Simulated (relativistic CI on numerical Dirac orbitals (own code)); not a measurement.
Computed by Dirac-Coulomb-Breit CI, orbitals from a KLI potential per configuration, model QED (radiative potential, 1s self-energy scaled to tabulated hydrogen-like ionisation energies), unscaled Slater integrals (own radial code, finite nucleus).

Configurations in the expansion (outside the closed core [Ne]): 3s²3p⁶3d⁸, 3s²3p⁵3d⁹, 3s²3p⁴3d¹⁰, 3s3p⁶3d⁹, 3p⁶3d¹⁰, 3s3p⁵3d¹⁰, 3s²3p⁶3d⁷4s, 3s²3p⁶3d⁷4p, 3s²3p⁴3d⁹4s, 3s²3p⁶3d⁷4d, 3s²3p⁵3d⁸4s, 3s²3p⁶3d⁷4f, 3s²3p⁴3d⁹4p, 3s²3p⁴3d⁹4d, 3s²3p⁵3d⁸4p, 3s²3p⁶3d⁶4s², 3s3p⁵3d⁹4s, 3s²3p⁶3d⁶4s4p, 3s²3p⁵3d⁸4d, 3s3p⁵3d⁹4p, 3s²3p⁵3d⁸4f, 3s²3p⁶3d⁷5s, 3s²3p⁶3d⁶4s4d, 3s3p⁶3d⁸4s, 3s²3p⁶3d⁶4p², 3s²3p⁵3d⁷4s², 3s3p⁵3d⁹4d, 3s²3p⁶3d⁷5p, 3s²3p⁶3d⁶4p4d, 3p⁶3d⁹4s, 3s²3p⁶3d⁷5d, 3s²3p⁵3d⁷4s4p, 3s3p⁶3d⁸4p, 3s²3p⁶3d⁷5f, 3s²3p⁶3d⁷5g, 3p⁶3d⁹4p. Levels of other configurations are missing.

At this charge energies of transitions that change n are usually good to better than 1 %, and those within a shell (Δn = 0) to a few per cent.

Outline of the computed level scheme of Es LXXIV. Lowest level of each configuration: 3s²3p⁶3d⁸ ³F4 at 0.00 eV; 3s²3p⁵3d⁹ ³F°4 at 808.26 eV; 3s²3p⁴3d¹⁰ ³P2 at 1662.85 eV; 3s3p⁶3d⁹ ³D3 at 2595.61 eV; 3s²3p⁶3d⁷4s ⁵F5 at 3284.18 eV; 3s3p⁵3d¹⁰ ³P°2 at 3407.48 eV; 3s²3p⁶3d⁷4p ³F°4 at 3444.90 eV.

Some strong electric-dipole decays among the lowest 45 levels: 3s²3p⁴3d¹⁰ ¹D2 → 3s²3p⁵3d⁹ ³F°3 (6.0e+13 s⁻¹); 3s3p⁵3d¹⁰ ¹P°1 → 3s²3p⁴3d¹⁰ ³P2 (5.6e+13 s⁻¹); 3s²3p⁵3d⁹ ³D°1 → 3s²3p⁶3d⁸ ³F2 (5.2e+13 s⁻¹); 3s3p⁶3d⁹ ³D3 → 3s²3p⁵3d⁹ ³F°4 (4.3e+13 s⁻¹); 3s²3p⁵3d⁹ ³F°3 → 3s²3p⁶3d⁸ ¹G4 (4.3e+13 s⁻¹); 3s3p⁵3d¹⁰ ³P°2 → 3s²3p⁴3d¹⁰ ³P2 (3.3e+13 s⁻¹); 3s3p⁶3d⁹ ³D2 → 3s²3p⁵3d⁹ ³F°3 (3.2e+13 s⁻¹); 3s²3p⁵3d⁹ ³F°2 → 3s²3p⁶3d⁸ ³F2 (2.9e+13 s⁻¹).

LS names give the leading component of a level, which can be under half, so a name can repeat, a term be missing and a line seem to break the LS rules.

The calculation behind this needed 13 s of wall time on one thread (processor not recorded).
